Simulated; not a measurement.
Program: an electronic-structure code. Geometries: PBE0-D4/def2-TZVP. ΔE: electronic, gas phase. CCSD(T)/CBS adds triple-zeta CCSD(T) − MP2 to the extrapolated MP2 energy (def2 sets, frozen cores). This one scheme is used for every species. DFT in def2-TZVPP. One conformer a species, not always the lowest. Close contacts that the SMILES don't draw, and that count in the energies: H···Al 1.99 Å in `[AlH2][SiH2][SiH]1C[SiH2]1`.

Consider the formal exchange of groups at the Si–Si bond: `[AlH2][SiH2][SiH]1C[SiH2]1` + `BO` → `OB[SiH]1C[SiH2]1` + `[AlH2][SiH3]`.

(1) Is it downhill or uphill in electronic energy at CCSD(T)/CBS, and by how much? (Estimate.)

(2) What do these levels give: PBE-D4, r2SCAN-D4, ωB97X-V, SCS-MP2/def2-TZVPP, CCSD(T)/def2-TZVPP, CCSD/CBS(def2)? (An estimate is asked.)

Largest T1 diagnostic among the species: 0.015.

## Answers

(1) Computed: Uphill: ΔE = +11.2 kcal/mol.

(2) The program gave: PBE-D4 12.0, r2SCAN-D4 11.3, ωB97X-V 9.7, SCS-MP2/def2-TZVPP 9.6, CCSD(T)/def2-TZVPP 10.3, CCSD/CBS(def2) 9.8 kcal/mol.

The D4 term adds +3.6 kcal/mol with B3LYP and +1.9 kcal/mol with PBE0; it sums over pairs of atoms, weighted by their polarisabilities, and B3LYP, whose exchange is more repulsive, gets the larger term. In def2-TZVPP, CCSD(T) changes the Hartree–Fock value by +7.1 kcal/mol (the triples alone add +1.3 kcal/mol) and MP2 changes it by +8.3 kcal/mol.

B3LYP here is the variant with VWN-RPA as its local correlation; programs differ in this.

Wall times of runs on species here (5 to 14 atoms): PBE-D4/def2-TZVPP single point (4 runs), 0.75 to 2.9 s each on 2 to 4 threads; PBE0-D4/def2-TZVP vibrational analysis (2 runs), 13 to 44 s each on 2 threads. They ran on AMD EPYC 9R14 or Intel Xeon 6975P-C (where recorded). Some hosts were shared, and the program was a development build.
